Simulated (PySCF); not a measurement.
# Ionisation energy of At⁴¹⁺ by level of theory

At⁴¹⁺ [Kr] 4d8 [4d3/2^4 4d5/2^4, M_J = 4] → At⁴²⁺ [Kr] 4d7 [4d3/2^4 4d5/2^3, M_J = 9/2], as a difference of total energies. Computed with PySCF 2.14 in an uncontracted even-tempered set (16 s from 5 bohr⁻², ratio 2.8; 14 p from 6.5 bohr⁻², ratio 2.8; 9 d from 6.5 bohr⁻², ratio 2.8; 3 f from 28 bohr⁻², ratio 3), with the two-component X2C-1e Hamiltonian. Correlated levels: [Ar] 3d10 frozen; the 90 highest virtual spinors dropped. "Screened" scales the spin-orbit matrix elements by Boettger's factors to mimic the two-electron term; Breit and QED terms are absent.

```
                    method  ionisation energy (eV)
           GHF (spin-free)                  2084.2
          GMP2 (spin-free)                  2084.6
 GHF (screened spin-orbit)                  2070.1
GMP2 (screened spin-orbit)                  2070.4
```

Breit and QED terms and the two-electron picture change are absent.

The spin-free rows relax to the high-spin LS determinant and lack the spin-orbit shift.

The labels give the starting determinants; with spin-orbit coupling the two ends relaxed to ⟨J²⟩ = 20.00, ⟨L²⟩ = 13.27, ⟨S²⟩ = 1.88 and ⟨J²⟩ = 24.75, ⟨L²⟩ = 16.16, ⟨S²⟩ = 2.62.

For comparison: 2071 ± 4 eV (theoretical estimate listed by NIST; NIST Atomic Spectra Database, ionization energies).
